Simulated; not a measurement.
Geometry optimisation, UKS PBE-D4/STO-3G.

input.yaml

```yaml
crystal:
  periodic: [false, false, false]
  atoms:
    - { symbol: F, position_ang: [-1.9343, -1.0145, -1.4193] }
    - { symbol: Si, position_ang: [-0.4153, -1.2387, -1.2215] }
    - { symbol: C, position_ang: [0.2202, 0.1793, -0.147] }
    - { symbol: Si, position_ang: [2.1961, -0.1884, -0.227] }
    - { symbol: O, position_ang: [-0.2504, 0.2994, 1.2009] }
    - { symbol: Si, position_ang: [-1.6613, 1.1672, 1.5073] }
    - { symbol: H, position_ang: [-0.2173, -2.5612, -0.569] }
    - { symbol: H, position_ang: [0.2574, -1.2277, -2.5741] }
    - { symbol: H, position_ang: [0.1206, 1.1445, -0.6255] }
    - { symbol: H, position_ang: [2.8769, 0.8467, 0.543] }
    - { symbol: H, position_ang: [2.4371, -1.5224, 0.3922] }
    - { symbol: H, position_ang: [2.6247, -0.153, -1.6123] }
    - { symbol: H, position_ang: [-2.8682, 0.315, 1.1701] }
    - { symbol: H, position_ang: [-1.7004, 2.3748, 0.6712] }
    - { symbol: H, position_ang: [-1.7077, 1.5282, 2.9405] }
magnetization:
  spin_polarized: true
basis:
  gaussian: { orbitals: STO-3G }
hamiltonian:
  xc: pbe
  dispersion: d4
relax:
  f_tol: 0.02
  max_steps: 50
```

Command:

```bash
$ dft run input.yaml --threads 1 --pin off --max-ram 2048MiB --backend cpu --events-out ev --progress --plain --runs-dir out
```

Q: Where does it end, and by what steps?

A: The forces met the threshold. The force dipped under the threshold on the way, but the program's further checks kept it going. Limits of this set-up: minimal basis. After 12 steps the energy has fallen by 0.776 eV; H7 moved furthest, 0.56 Å.

```tsv
step	energy less start (eV)	largest force component (eV/Å)	accepted
0	0.0000	4.722	yes
1	-0.5906	2.682	yes
2	-0.7328	0.829	yes
3	-0.7584	0.169	yes
4	-0.7654	0.167	yes
5	-0.7687	0.115	yes
6	-0.7716	0.048	yes
7	-0.7735	0.073	yes
8	-0.7746	0.072	yes
9	-0.7756	0.073	yes
10	-0.7761	0.034	yes
11	-0.7764	0.015	yes
12	-0.7765	0.008	yes
```

```xyz
15
Properties=species:S:1:pos:R:3
F -2.110 -0.733 -1.573
Si -0.582 -1.194 -1.125
C 0.342 0.207 -0.171
Si 2.228 -0.100 -0.219
O -0.012 0.343 1.273
Si -1.601 1.033 1.428
H -0.656 -2.385 -0.276
H 0.190 -1.529 -2.327
H 0.162 1.166 -0.724
H 2.925 0.926 0.541
H 2.545 -1.406 0.339
H 2.690 -0.059 -1.599
H -2.628 0.165 0.849
H -1.691 2.330 0.757
H -1.824 1.186 2.858
```

Whether the end is a true minimum wasn't checked by a vibrational analysis.

The run took 65 s on 1 thread of Intel(R) Xeon(R) Platinum 8488C (Sapphire Rapids) (shared host), peak memory 0.21 GiB.
